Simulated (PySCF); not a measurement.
Constitutional and geometric isomers with formula C3H4O. Isolated molecules, 0 K electronic values unless said otherwise. One relaxed conformer stands for each flexible species; it need not be the lowest. Strings in code marks are SMILES.

Calculation: PySCF with PBE-D3(BJ)/def2-TZVP // M06-2X/def2-TZVP. All candidates: neutral, multiplicity 1. Excitations are Tamm–Dancoff values on a coarser integration grid. The basis has no diffuse functions, so Rydberg states are missing or too high.

```json
{
  "LUMO": "-0.07 eV",
  "S1 excitation (TDA)": "5.34 eV",
  "HOMO–LUMO gap": "5.29 eV"
}
```

Q: Say which member has these values.
A) `CC#CO`
B) `CC=C=O`
C) `OC1=CC1` (H–O–C–C torsion 180°)
D) `OC1C=C1` (H–O–C–C torsion 97°)

A: C, `OC1=CC1` (H–O–C–C torsion 180°). The others give `OC1C=C1` (H–O–C–C torsion 97°): -1.06 eV, 5.01 eV, 4.88 eV; `CC#CO`: -0.34 eV, 5.20 eV, 5.11 eV; `CC=C=O`: -1.91 eV, 3.57 eV, 3.45 eV
